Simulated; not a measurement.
Reactions of CH8ClNSi2 (`N[SiH]([SiH3])CCl`).

Isolated molecules relaxed with PBE0-D4/def2-TZVP; ΔE leaves out vibrations. CBS: MP2 limit from def2 TZ/QZ plus the TZ coupled-cluster correction, frozen cores. This one scheme is used for every species. Functionals use def2-TZVPP. def2 core potentials past Kr. For In, Sb outer-core shells are correlated without core-valence functions, which leaves a few kJ/mol of doubt a bond. Each species was taken in one conformer, which may not be the lowest.

```csv
reaction,CCSD(T)/CBS(def2) (kJ/mol)
`N[SiH]([SiH3])CCl` + CH₄ → `CC[SiH](N)[SiH3]` + HCl,-12
`N[SiH]([SiH3])CCl` + `C=N` → `C=N[SiH](N)[SiH3]` + `CCl`,?
`N[SiH]([SiH3])CCl` → `NC([SiH3])[SiH2]Cl`,-26
`N[SiH]([SiH3])CCl` + `C=O` → `N[SiH](C=O)CCl` + SiH₄,5
`N[SiH]([SiH3])CCl` + CH₃SH → `CS[SiH](N)[SiH3]` + `CCl`,-73
`N[SiH]([SiH3])CCl` + `C=N[SiH2][SbH2]` → `C=N[SiH](N)[SiH3]` + `ClC[SiH2][SbH2]`,-4
`N[SiH]([SiH3])CCl` + H₂O → `O[SiH]([SiH3])CCl` + NH₃,?
`N[SiH]([SiH3])CCl` → `CN([SiH3])[SiH2]Cl`,?
`N[SiH]([SiH3])CCl` + `C[S][AlH2]` → `CS[SiH](N)[SiH3]` + `[AlH2][CH2]Cl`,52
`N[SiH]([SiH3])CCl` + `C[O][In]([OH])[OH]` → `C[O][In]([OH])[O][SiH3]` + `N[SiH2]CCl`,-107
```

Fill in the missing values. (An estimate is asked.)

The program gave: `N[SiH]([SiH3])CCl` + `C=N` → `C=N[SiH](N)[SiH3]` + `CCl`: -48.2 kJ/mol; `N[SiH]([SiH3])CCl` + H₂O → `O[SiH]([SiH3])CCl` + NH₃: -41.6 kJ/mol; `N[SiH]([SiH3])CCl` → `CN([SiH3])[SiH2]Cl`: -157.6 kJ/mol.

Largest T1 diagnostic: 0.017, for `C[O][In]([OH])[OH]`.

Wall times of runs on species here (2 to 16 atoms): PBE0-D4/def2-TZVPP single point (24 runs), 0.2 to 12 s each on 2 to 4 threads, plus one NVIDIA H100 GPU for 3 of the runs; PBE0-D4/def2-TZVP relaxation (24 runs), 0.65 to 96 s each on 2 to 4 threads, plus one NVIDIA H100 GPU for 5 of the runs. They ran on various AMD EPYC, Arm Neoverse and Intel Xeon processors (where recorded). Some hosts and some GPUs were shared, so the times are rough. The program was a development build.
